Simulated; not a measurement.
Sg4+, 102 electrons, occupied as [Rn] 5f14 6d2.

Method: Dirac Kohn-Sham, PBE, spin-unpolarised, spherical densities, finite nucleus; open shells are shared between the two j in proportion to 2j + 1; Fermi nuclear charge, rms radius 5.97 fm (estimated from 0.836 A^(1/3) + 0.57 fm); computed with a radial shooting solver on a logarithmic mesh with Libxc functionals.

Energy parts (eV):
| part | energy |
|---|---|
| total | -1108657.87 |
| kinetic | 1495358.70 |
| electron-nucleus | -2985667.49 |
| Hartree | 398729.19 |
| exchange-correlation | -17078.28 |

Orbitals (lengths in bohr, moments of r in powers of bohr):
orbital	occ.	eigenvalue (eV)	<r^4>
1s1/2	2	-165157.2	8.828e-08
2s1/2	2	-32712.30	0.00001101
2p1/2	2	-31781.50	5.923e-06
2p3/2	4	-23810.76	0.00001509
3s1/2	2	-8649.017	0.0003930
3p1/2	2	-8203.599	0.0003217
3p3/2	4	-6300.953	0.0006321
3d3/2	4	-5602.716	0.0003853
3d5/2	6	-5255.856	0.0004606
4s1/2	2	-2414.429	0.007492
4p1/2	2	-2201.270	0.007322
4p3/2	4	-1671.507	0.01318
4d3/2	4	-1337.772	0.01279
4d5/2	6	-1247.467	0.01483
4f5/2	6	-808.1003	0.01285
4f7/2	8	-782.1883	0.01377
5s1/2	2	-615.5876	0.1150
5p1/2	2	-523.7721	0.1288
5p3/2	4	-379.4225	0.2343
5d3/2	4	-245.4186	0.3347
5d5/2	6	-224.4407	0.3950
6s1/2	2	-130.3975	2.400
6p1/2	2	-100.4654	3.448
6p3/2	4	-74.6988	7.186
5f5/2	6	-71.9686	1.304
5f7/2	8	-68.2462	1.465
6d3/2	0.8	-41.3559	22.54
6d5/2	1.2	-39.2308	27.04

The highest occupied level is 6d5/2 at -39.231 eV. For comparison, the ionisation energy in NIST's Atomic Spectra Database is 47.2 eV (semi-empirical). In exact Kohn-Sham theory the highest level is minus the ionisation energy, but local and semilocal functionals leave it too shallow, through self-interaction and a potential that decays too fast; potentials with the right tail come closer.

Beside tabulated values, note that spin-unpolarised runs miss the spin-polarisation part of the exchange energy of open shells.

Time and hardware: the run behind this took 0.21 s on one thread (processor not recorded).
